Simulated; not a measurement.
Results of a calculation; reference values are marked as such.
Species: the seaborgium ion Sg3+. Configuration: [Rn] 5f13 6d3 7p1 (not the ground configuration). Code: a radial shooting solver on a logarithmic mesh with Libxc functionals. Model: Dirac Kohn-Sham, LDA (Slater exchange, Perdew-Wang correlation), spin-unpolarised, spherical densities, finite nucleus; open shells fill j = l - 1/2 first; Fermi nuclear charge, rms radius 5.97 fm (estimated from 0.836 A^(1/3) + 0.57 fm).

Unscreened Slater integrals over Kohn-Sham orbitals (eV). Large and small components are both included. Empty in this configuration: 6d5/2.

\begin{tabular}{lr}
integral & value \\ \hline
F0(7p1/2,7p1/2) & 8.6587 \\
F0(7p1/2,6d3/2) & 10.006 \\
G1(7p1/2,6d3/2) & 2.9638 \\
F0(7p1/2,5f7/2) & 11.047 \\
G4(7p1/2,5f7/2) & 0.49898 \\
F0(7p1/2,5f5/2) & 11.069 \\
G2(7p1/2,5f5/2) & 0.53120 \\
F0(7p1/2,6d5/2) & 9.8903 \\
G3(7p1/2,6d5/2) & 2.4735 \\
F0(6d3/2,6d3/2) & 13.364 \\
F2(6d3/2,6d3/2) & 7.1941 \\
F0(6d3/2,5f7/2) & 16.479 \\
F2(6d3/2,5f7/2) & 5.2768 \\
G3(6d3/2,5f7/2) & 1.9025 \\
G5(6d3/2,5f7/2) & 1.4910 \\
F0(6d3/2,5f5/2) & 16.535 \\
F2(6d3/2,5f5/2) & 5.1559 \\
G1(6d3/2,5f5/2) & 2.1039 \\
G3(6d3/2,5f5/2) & 1.7803 \\
F0(6d3/2,6d5/2) & 13.014 \\
F2(6d3/2,6d5/2) & 6.9924 \\
G2(6d3/2,6d5/2) & 6.9653 \\
G4(6d3/2,6d5/2) & 4.6854 \\
F0(5f7/2,5f7/2) & 28.721 \\
F2(5f7/2,5f7/2) & 14.497 \\
F4(5f7/2,5f7/2) & 9.5891 \\
F6(5f7/2,5f7/2) & 7.0929 \\
F0(5f7/2,5f5/2) & 29.077 \\
F2(5f7/2,5f5/2) & 14.674 \\
F4(5f7/2,5f5/2) & 9.7084 \\
G2(5f7/2,5f5/2) & 14.639 \\
G4(5f7/2,5f5/2) & 9.6892 \\
G6(5f7/2,5f5/2) & 7.1692 \\
F0(5f7/2,6d5/2) & 15.750 \\
F2(5f7/2,6d5/2) & 4.7736 \\
F4(5f7/2,6d5/2) & 2.4059 \\
G1(5f7/2,6d5/2) & 1.8722 \\
G3(5f7/2,6d5/2) & 1.6021 \\
G5(5f7/2,6d5/2) & 1.2675 \\
F0(5f5/2,5f5/2) & 29.448 \\
F2(5f5/2,5f5/2) & 14.870 \\
F4(5f5/2,5f5/2) & 9.8450 \\
F0(5f5/2,6d5/2) & 15.799 \\
F2(5f5/2,6d5/2) & 4.6587 \\
F4(5f5/2,6d5/2) & 2.3158 \\
G1(5f5/2,6d5/2) & 1.7126 \\
G3(5f5/2,6d5/2) & 1.4966 \\
G5(5f5/2,6d5/2) & 1.1922 \\
F0(6d5/2,6d5/2) & 12.697 \\
F2(6d5/2,6d5/2) & 6.8435 \\
F4(6d5/2,6d5/2) & 4.6012 \\
\end{tabular}

Time and hardware: the run behind this needed 0.29 s of wall time on one thread (processor not recorded).
